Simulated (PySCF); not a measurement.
ZnH, SMILES [ZnH+] (connectivity only; charge and spin as stated), charge +1, multiplicity 1. Heavy atoms are numbered as in [ZnH+:1]. Hydrogens are named by the atom that carries them.

Coordinates come from a PBE-D3(BJ)/def2-TZVPD optimisation. The spin state was assumed, not searched.

All values below come from ωB97X/def2-TZVPD (PySCF).

Mulliken values depend strongly on the basis, most of all with diffuse functions as here. ESP charges are fitted to the potential on shells at 1.4 to 2.0 van der Waals radii. Atomic charges (e), one atom of each kind:

```csv
atom,meta-Löwdin,IAO,ESP fit,Mulliken
Zn1 (ZnH),[?],1.15,1.18,0.73
H on Zn1,[?],-0.15,-0.18,0.27
```

Problem. Complete the blanks. (Estimate from the structure and the level; the computed values follow.)

Solution. 
- Zn1 (ZnH), meta-Löwdin: 1.08
- H on Zn1, meta-Löwdin: -0.08
